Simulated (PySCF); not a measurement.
Compound: 2-iodopyridine, C₅H₄IN.
Bonds: I1–C2, C2–C3 (aromatic), C3–C4 (aromatic), C4–C5 (aromatic), C5–C6 (aromatic), C6–N7 (aromatic), C2–N7 (aromatic). Hydrogens: H8 on C3; H9 on C4; H10 on C5; H11 on C6.

Theory: PySCF 2.14.0, PBE0-D3(BJ)/def2-SVP geometry optimisation, gas phase, def2 core potentials past Kr.

(1) List the bond lengths and angles at this level.

Answers

(1) 
| bond | length (Å) |
| --- | --- |
| I1–C2 | 2.121 |
| C2–C3 | 1.398 |
| C3–C4 | 1.391 |
| C4–C5 | 1.395 |
| C5–C6 | 1.392 |
| C6–N7 | 1.333 |
| C2–N7 | 1.312 |
| C3–H8 | 1.091 |
| C4–H9 | 1.093 |
| C5–H10 | 1.092 |
| C6–H11 | 1.095 |

A selection of angles:
| angle | degrees |
| --- | --- |
| I1–C2–C3 | 118.6 |
| I1–C2–N7 | 117.1 |
| C3–C2–N7 | 124.4 |
| C2–C3–C4 | 117.1 |
| C2–C3–H8 | 121.2 |
| C4–C3–H8 | 121.8 |
| C3–C4–C5 | 119.3 |
| C3–C4–H9 | 120.0 |
| C5–C4–H9 | 120.7 |
| C4–C5–C6 | 118.2 |
| C4–C5–H10 | 121.4 |
| C6–C5–H10 | 120.5 |
| C5–C6–N7 | 122.9 |
| C5–C6–H11 | 120.8 |
| N7–C6–H11 | 116.3 |
| C2–N7–C6 | 118.2 |

The 7 heavy atoms lie in one plane (0.001 Å rms). N7 (pyridine-type nitrogen) is bent (angle 118.2°). The C–N distances run from 1.312 Å (C2–N7, aromatic) to 1.333 Å (C6–N7, aromatic), a spread of 0.021 Å. The 6-membered ring C2–C3–C4–C5–C6–N7 has internal angles of 117.1° to 124.4° (sum 720°, against 720° for a flat polygon); it is planar, 0.00 Å rms from its mean plane, widest ring torsion 0°.

Point group: Cs (tolerance 0.08 Å). No frequency check.

The PBE0-D3(BJ)/def2-SVP geometry optimisation behind this (11 atoms in its input) needed 61 s of wall time on one thread of Arm Neoverse V1, with a peak memory of 0.51 GiB. The host was shared with other jobs.
